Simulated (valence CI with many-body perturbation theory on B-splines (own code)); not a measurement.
## No71+: calculated level list

Computed by configuration interaction combined with many-body perturbation theory (CI+MBPT): three valence electrons over a frozen Dirac-Fock core [Ar] 3d10, a basis of 11 s, 11 p, 10 d, 8 f, 5 g, 2 h functions for each j, with the one-electron correlation potential Σ1 (screened to all orders), the two-electron term Σ2, the three-electron term Σ3, Breit, model QED; selected single and double excitations, second order for the rest, scaled by the run's own slope (own B-spline code, finite nucleus).

The last digits are not significant, and no measured levels were compared; by estimate large intervals hold to a few tenths of a per cent, small ones and those within an open d or f shell to about a per cent.

Levels 91 to 135 of 185, with energies above the lowest level, (4s^2 4p1/2) J=1/2. "Leading %" is the weight of the configuration and term that name the level; weights of strongly mixed levels are sums over their largest components and can fall short. In the jj column 3d3/2^4 stands for four electrons in 3d with j = 3/2. Lifetimes count E1, E2, E3, M1 and M2 decay at the calculated energies, and are blank where another channel may lead or the interval is too uncertain; long ones can be off by a factor of two.

```tsv
No.	Configuration	Term	J	E (Ry)	Leading %	Lifetime	Leading jj	g
91	4s.4p.4f	2F	5/2	144.53	42	447 fs	4s 4p3/2 4f7/2 (86 %)	1.071
92	4p.4d2	4G°	5/2	144.80	50	258 fs	4p1/2 4d3/2^2 (99 %)	0.748
93	4s.4p.4f	2D	3/2	145.17	79	740 fs	4s 4p3/2 4f7/2 (91 %)	0.852
94	4s.4p.4f	2F	7/2	145.73	55	87.7 fs	4s 4p3/2 4f7/2 (89 %)	1.097
95	4s.4p.4f	2G	9/2	145.79	78	88.9 fs	4s 4p3/2 4f7/2 (97 %)	1.125
96	4s.4p.4f	2D	5/2	146.17	72	80.9 fs	4s 4p3/2 4f7/2 (96 %)	1.174
97	4p.4d2	2P°	1/2	146.90	49	88.5 fs	4p1/2 4d3/2^2 (99 %)	0.646
98	4p.4d2	2D°	3/2	147.27	42	44.1 fs	4p1/2 4d3/2^2 (99 %)	0.795
99	4s.4d2	4F	9/2	149.11	65	294 fs	4s 4d5/2^2 (92 %)	1.252
100	4s.4d2	2D	5/2	149.64	51	298 fs	4s 4d5/2^2 (95 %)	1.316
101	4s.4d2	2P	3/2	150.42	45	292 fs	4s 4d5/2^2 (95 %)	1.067
102	4s.4d2	2F	7/2	150.48	60	248 fs	4s 4d5/2^2 (91 %)	1.090
103	4p3	2P°	3/2	150.89	50	37.8 fs	4p3/2^3 (98 %)	1.309
104	4s.4d2	2S	1/2	150.93	63	314 fs	4s 4d5/2^2 (98 %)	1.891
105	4p.4d2	4G°	7/2	153.08	46	570 fs	4p1/2 4d3/2 4d5/2 (88 %)	1.005
106	4p.4d2	2H°	9/2	153.27	43	668 fs	4p1/2 4d3/2 4d5/2 (74 %)	0.989
107	4p.4d2	2D°	5/2	153.29	22	470 fs	4p1/2 4d3/2 4d5/2 (91 %)	1.035
108	4p.4d2	4D°	3/2	153.64	39	566 fs	4p1/2 4d3/2 4d5/2 (95 %)	1.129
109	4p.4d2	4P°	1/2	153.86	50	635 fs	4p1/2 4d3/2 4d5/2 (100 %)	1.771
110	4p.4d2	2F°	7/2	154.81	21	84.7 fs	4p1/2 4d3/2 4d5/2 (57 %)	1.069
111	4p2.4f	2F°	5/2	154.99	20	86.6 fs	4p1/2 4d3/2 4d5/2 (60 %)	1.076
112	4p2.4f	2G°	7/2	155.00	51	133 fs	4p1/2 4p3/2 4f5/2 (87 %)	0.930
113	4p2.4f	4G°	5/2	155.19	43	106 fs	4p1/2 4p3/2 4f5/2 (91 %)	0.884
114	4p2.4f	4F°	3/2	155.36	64	94.1 fs	4p1/2 4p3/2 4f5/2 (90 %)	0.623
115	4p.4d2	2P°	3/2	155.77	20	75.5 fs	4p1/2 4d3/2 4d5/2 (68 %)	1.131
116	4p2.4f	2H°	9/2	156.01	36	176 fs	4p1/2 4p3/2 4f5/2 (68 %)	1.019
117	4p2.4f	2F°	5/2	156.07	32	92.8 fs	4p1/2 4p3/2 4f5/2 (59 %)	1.050
118	4p2.4f	2D°	3/2	156.29	35	109 fs	4p1/2 4p3/2 4f5/2 (72 %)	1.074
119	4p2.4f	2P°	1/2	156.35	62	145 fs	4p1/2 4p3/2 4f5/2 (96 %)	0.431
120	4p2.4f	4D°	7/2	156.80	24	88.8 fs	4p1/2 4p3/2 4f5/2 (44 %)	1.149
121	4p2.4f	4F°	9/2	157.74	50	115 fs	4p1/2 4p3/2 4f7/2 (99 %)	1.234
122	4p2.4f	2D°	5/2	157.91	52	129 fs	4p1/2 4p3/2 4f7/2 (96 %)	1.213
123	4p2.4f	2H°	11/2	158.01	63	173 fs	4p1/2 4p3/2 4f7/2 (96 %)	1.141
124	4p2.4f	4D°	7/2	158.03	30	112 fs	4p1/2 4p3/2 4f7/2 (69 %)	1.164
125	4p2.4f	2F°	7/2	158.03	60	152 fs	4p1/2 4p3/2 4f7/2 (95 %)	1.088
126	4p2.4f	2G°	9/2	158.14	63	180 fs	4p1/2 4p3/2 4f7/2 (85 %)	1.098
127	4p2.4f	2P°	3/2	158.83	51	166 fs	4p1/2 4p3/2 4f7/2 (92 %)	1.126
128	4p2.4f	2F°	5/2	158.91	50	121 fs	4p1/2 4p3/2 4f7/2 (94 %)	0.977
129	4s.4d.4f	4H°	7/2	159.92	85	91.6 fs	4s 4d3/2 4f5/2 (99 %)	0.693
130	4s.4d.4f	4F°	3/2	160.64	62	73.3 fs	4s 4d3/2 4f5/2 (96 %)	0.583
131	4s.4d.4f	4H°	9/2	160.68	46	73.0 fs	4s 4d3/2 4f5/2 (93 %)	0.971
132	4s.4d.4f	4F°	5/2	160.83	35	76.9 fs	4s 4d3/2 4f5/2 (96 %)	0.999
133	4s.4d.4f	4G°	5/2	161.53	61	66.9 fs	4s 4d3/2 4f5/2 (96 %)	0.721
134	4s.4d.4f	4G°	7/2	161.78	42	68.5 fs	4s 4d3/2 4f5/2 (92 %)	1.002
135	4s.4d.4f	2P°	3/2	162.31	33	70.1 fs	4s 4d3/2 4f5/2 (96 %)	1.282
```

Where two levels of one J and parity lie close, their mixing, g and order are uncertain.

Timing: the calculation behind this took 2 min (wall time) on one thread of Arm Neoverse V1. The host was shared, so the time is rough.
